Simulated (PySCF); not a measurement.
The 29-electron isoelectronic series, spin-free X2C

Calculated with PySCF 2.14 from differences of total energies of unrestricted determinants, without spin-orbit coupling. Each ion has its own even-tempered basis scaled to its charge (17s14p7d4f4g for the first); frozen: [Ne]. Ionisation energies in eV, correlation energies of the ion in mhartree.

| ion | configuration | UHF | LDA | PBE | PBE0 | r2SCAN | MP2 (outer shells) | E_corr MP2 | NIST (with spin-orbit, Breit and QED) |
| --- | --- | --- | --- | --- | --- | --- | --- | --- | --- |
| Md⁷²⁺ | [Ar] 3d10 4s1 (2S) | 6023.7 | 6035.0 | 6037.9 | 6034.5 | 6028.1 | 6025.4 | -912.3 | 6030 ± 70 (t) |
| No⁷³⁺ | [Ar] 3d10 4s1 (2S) | 6199.6 | 6211.0 | 6214.0 | 6210.6 | 6204.2 | 6201.3 | -914.7 | 6210 ± 90 (t) |
| Lr⁷⁴⁺ | [Ar] 3d10 4s1 (2S) | 6379.3 | 6391.0 | 6394.0 | 6390.6 | 6384.0 | 6381.1 | -915.7 | 6390 ± 90 (t) |
| Rf⁷⁵⁺ | [Ar] 3d10 4s1 (2S) | 6563.3 | 6575.2 | 6578.3 | 6574.8 | 6568.1 | 6565.1 | -918.4 | 6570 ± 100 (t) |
| Db⁷⁶⁺ | [Ar] 3d10 4s1 (2S) | 6750.0 | 6762.0 | 6765.2 | 6761.6 | 6755.0 | 6751.8 | -920.6 | 6760 ± 110 (t) |
| Sg⁷⁷⁺ | [Ar] 3d10 4s1 (2S) | 6941.5 | 6953.7 | 6957.0 | 6953.3 | 6946.6 | 6943.3 | -922.3 | 6950 ± 120 (t) |
| Bh⁷⁸⁺ | [Ar] 3d10 4s1 (2S) | 7137.5 | 7149.9 | 7153.3 | 7149.5 | 7142.7 | 7139.3 | -924.7 | 7140 ± 120 (t) |
| Hs⁷⁹⁺ | [Ar] 3d10 4s1 (2S) | 7335.8 | 7348.3 | 7351.8 | 7348.0 | 7341.1 | 7337.6 | -927.4 | 7340 ± 140 (t) |
| Mt⁸⁰⁺ | [Ar] 3d10 4s1 (2S) | 7539.9 | 7552.7 | 7556.3 | 7552.4 | 7545.5 | 7541.7 | -929.1 | 7550 ± 150 (t) |
| Ds⁸¹⁺ | [Ar] 3d10 4s1 (2S) | 7746.5 | 7759.3 | 7763.1 | 7759.1 | 7752.2 | 7748.3 | -931.8 | 7750 ± 160 (t) |

Each ion has its own basis, which adds noise of up to about 0.1 % along the series.

NIST values marked (s) are semi-empirical, (t) theoretical. Open shells are high-spin determinants of the terms that Hund's rules give.
